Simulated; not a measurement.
Reactions of `C=C(C)C(C)=O`.

Gas-phase electronic energies from the program, PBE0-D4/def2-TZVP geometries. CBS: MP2 limit from def2 TZ/QZ plus the TZ coupled-cluster correction, frozen cores. This one scheme is used for every species. DFT in def2-TZVPP. Elements past krypton have def2 core potentials. For Ge, Se, Te outer-core shells are correlated without core-valence functions, which leaves a few kJ/mol of doubt a bond. Scalar relativity is left out up to krypton. One conformer a species, not always the lowest.

```csv
reaction,CCSD/CBS(def2) (kcal/mol),PBE0-D4 (kcal/mol),CCSD(T)/CBS(def2) (kcal/mol)
`C=C(C)C(C)=O` + BH₃ → `BC(=C)C` + `CC=O`,-5.3,-5.7,-4.9
`C=C(C)C(C)=O` + `OC#C[SiH3]` → `COC#C[SiH3]` + `C=C(C)C=O`,14.6,14.6,14.7
`C=C(C)C(C)=O` + `C#CN` → `C#CNC(C)=O` + `C=CC`,-3.9,-4.9,-3.6
`C=C(C)C(C)=O` + H₂O → `C=C(C)C(=O)O` + CH₄,-9.2,-12.3,-9.3
`C=C(C)C(C)=O` + `[SiH3][SeH]` → `C[Se][SiH3]` + `C=C(C)C=O`,6.8,6.5,6.6
`C=C(C)C(C)=O` + H₂Te → `C=C(C)[TeH]` + `CC=O`,7.8,9.3,7.6
`C=C(C)C(C)=O` + `CC1=CCCC1` → `CCC1=CCCC1` + `C=CC(C)=O`,3.7,4.7,3.9
`C=C(C)C(C)=O` + `[OH][GeH3]` → `CC(=O)[O][GeH3]` + `C=CC`,-9.6,-10.8,-9.3
```

Largest T1 diagnostic: 0.015, for `C#CNC(C)=O`.

Wall-clock times of runs on species here: PBE0-D4/def2-TZVP vibrational analysis (18 runs), 0.8 s to 4 min each. They ran on 2 to 4 threads of various AMD EPYC, Arm Neoverse and Intel Xeon processors (where recorded), plus one NVIDIA H100 GPU for one of the runs. Some shared hosts and GPUs; development build.
